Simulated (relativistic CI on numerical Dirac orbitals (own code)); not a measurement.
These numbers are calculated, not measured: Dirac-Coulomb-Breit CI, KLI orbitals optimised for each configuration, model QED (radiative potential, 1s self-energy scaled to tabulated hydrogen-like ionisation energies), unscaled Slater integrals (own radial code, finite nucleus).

CI space (outside the closed core [Kr] 4d10): 4f14 5s2 5p6 5d, 4f14 5s2 5p6 5f, 4f14 5s2 5p5 5d2, 4f14 5s2 5p6 6s, 4f14 5s2 5p6 5g, 4f14 5s 5p6 5d2, 4f14 5s2 5p6 6p, 4f14 5s2 5p5 5d 5f, 4f14 5s2 5p6 6d, 4f14 5s2 5p5 5d 5g, 4f14 5s 5p6 5d 5f, 4f14 5s2 5p5 5d 6s, 4f14 5s2 5p6 7s, 4f14 5s2 5p6 6f, 4f14 5s2 5p6 7p, 4f14 5s2 5p5 5d 6p, 4f14 5s 5p6 5d 5g, 4f13 5s2 5p6 5d2, 4f14 5s2 5p6 7d, 4f14 5s2 5p6 8s, 4f14 5p6 5d3, 4f14 5p5 5d4, 4f14 5p6 5d 5f2, 4f14 5p6 5f3, 4f14 5p5 5d2 5f2, 4f14 5p6 5f2 6s, 4f14 5p6 5f2 5g, 4f14 5p6 5f2 6p. Double excitations out of closed p, d and f shells are left out; levels of such configurations are missing from the list, as are those of other unlisted configurations, and high levels can miss mixing partners. These lack a partner that the ground configuration has and come out too high: 4f14 5s2 5p5 5d 5f, 4f14 5s2 5p5 5d 5g, 4f14 5s2 5p5 5d 6s, 4f14 5s2 5p5 5d 6p, 4f13 5s2 5p6 5d2.

At this charge energies of transitions that change n are usually good to better than 1 %, and those within a shell (Δn = 0) to a few per cent.

Outline of the computed level scheme of Rn XVIII. Lowest level of each configuration: 4f14 5s2 5p6 5d 2D_3/2 at 0.000 eV; 4f14 5s2 5p5 5d2 4D°_1/2 at 77.635 eV; 4f14 5s2 5p6 6s 2S_1/2 at 84.324 eV; 4f14 5s2 5p6 6p 2P°_1/2 at 107.409 eV; 4f14 5s2 5p6 5f 2F°_7/2 at 107.904 eV.

Some strong electric-dipole decays among the lowest 45 levels: 4f14 5s2 5p5 5d2 2P°_1/2 → 4f14 5s2 5p6 5d 2D_3/2 (9.4e+11 s⁻¹); 4f14 5s2 5p5 5d2 2F°_5/2 → 4f14 5s2 5p6 5d 2D_3/2 (8.4e+11 s⁻¹); 4f14 5s2 5p6 5f 2F°_5/2 → 4f14 5s2 5p6 5d 2D_3/2 (5.3e+11 s⁻¹); 4f14 5s2 5p6 5f 2F°_7/2 → 4f14 5s2 5p6 5d 2D_5/2 (3.8e+11 s⁻¹); 4f14 5s2 5p5 5d2 2D°_5/2 → 4f14 5s2 5p6 5d 2D_5/2 (3.8e+11 s⁻¹); 4f14 5s2 5p5 5d2 2P°_1/2 → 4f14 5s2 5p6 5d 2D_3/2 (3.0e+11 s⁻¹); 4f14 5s2 5p5 5d2 2P°_3/2 → 4f14 5s2 5p6 5d 2D_5/2 (3.0e+11 s⁻¹); 4f14 5s2 5p6 6p 2P°_1/2 → 4f14 5s2 5p6 5d 2D_3/2 (2.9e+11 s⁻¹).

LS names give the leading component of a level, which can be under half, so a name can repeat, a term be missing and a line seem to break the LS rules.

Timing: the run behind this took 8.7 s on one thread of Arm Neoverse V1. The host was shared with other jobs, which can slow a run.
